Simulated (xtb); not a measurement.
The aim was a calculation of C4H12O3Si, singlet, geometry from GFN2-xTB, atoms displaced at random by about 0.06 Å a coordinate with GFN2-xTB in xtb.

The xtb input:
```
$ xtb mol.xyz --gfn 2 --chrg 0 --uhf 0 --opt --cycles 2 --json

# file mol.xyz
20

C     -2.33695816    -1.23595063    -0.35710111
O     -1.44926095    -0.17617780    -0.47635233
Si    -0.00749317     0.01527014     0.02548450
C     -0.00557431     0.02830737     2.08085266
O      0.58971148     1.39087933    -0.34261508
C      0.05096840     2.62531040    -0.36968669
O      0.77613112    -1.24385644    -0.42352188
C      2.24399852    -1.47782553    -0.36820616
H     -1.88302952    -2.23530176    -0.56590435
H     -2.69287536    -1.41618195     0.68229923
H     -3.19179704    -1.05469954    -1.03089116
H     -0.64002346     0.70203181     2.30748798
H      1.00721065     0.43882042     2.52049024
H     -0.20623412    -0.85420415     2.46188222
H     -1.03410344     2.63466701    -0.83395563
H      0.73335671     3.34327537    -1.18843333
H      0.11614720     3.17353816     0.61686081
H      2.86367915    -0.53947419    -0.62008165
H      2.44114697    -2.24768757    -0.94295383
H      2.50813472    -1.62750234     0.69159335
```

It wrote (shortened):

```
     2   8 O    2.277 --     3 Si   1.125     1 C    0.993
     3  14 Si   4.274 --     5 O    1.128     2 O    1.125     7 O    1.123
                             4 C    0.866
     4   6 C    3.978 --    14 H    0.991    13 H    0.989    12 H    0.989
                             3 Si   0.866
     5   8 O    2.279 --     3 Si   1.128     6 C    0.993
     6   6 C    3.941 --     5 O    0.993    15 H    0.985    16 H    0.981
                            17 H    0.980
     7   8 O    2.270 --     3 Si   1.123     8 C    0.989
     8   6 C    3.942 --     7 O    0.989    18 H    0.988    20 H    0.985
                            19 H    0.983
     9   1 H    0.998 --     1 C    0.984
    10   1 H    0.998 --     1 C    0.982
    11   1 H    0.997 --     1 C    0.981
    12   1 H    0.999 --     4 C    0.989
    13   1 H    0.999 --     4 C    0.989
    14   1 H    0.999 --     4 C    0.991
    15   1 H    0.998 --     6 C    0.985
    16   1 H    0.997 --     6 C    0.981
    17   1 H    0.998 --     6 C    0.980
    18   1 H    0.998 --     8 C    0.988
    19   1 H    0.996 --     8 C    0.983
    20   1 H    0.998 --     8 C    0.985
 ---------------------------------------------------------------------------

Topologies differ in total number of bonds
Writing topology from bond orders to xtbtopo.mol

molecular dipole:
                 x           y           z       tot (Debye)
 q only:        0.003       0.014       0.189
   full:        0.025       0.048       0.283       0.733
molecular quadrupole (traceless):
                xx          xy          yy          xz          yz          zz
 q only:        2.557      -0.234       2.451      -0.080      -0.506      -5.009
  q+dip:        0.739      -0.084       1.138      -0.056      -0.267      -1.876
   full:        2.159      -0.283       2.038      -0.158      -0.555      -4.197

optimized geometry written to: xtbopt.xyz

           -------------------------------------------------
          | TOTAL ENERGY              -28.723336406964 Eh   |
          | GRADIENT NORM               0.043537775196 Eh/α |
          | HOMO-LUMO GAP               8.011038931879 eV   |
           -------------------------------------------------
```

**Question.** Why isn't this the intended calculation, and what should change?

**Answer.** --cycles 2 stops the optimiser early. The run doesn't converge: `*** FAILED TO CONVERGE GEOMETRY OPTIMIZATION IN 2 ITERATIONS ***`. Mend: leave the default.
```diff
-$ xtb mol.xyz --gfn 2 --chrg 0 --uhf 0 --opt --cycles 2 --json
+$ xtb mol.xyz --gfn 2 --chrg 0 --uhf 0 --opt --json
```
The mended run converges to -28.72703 Eh.
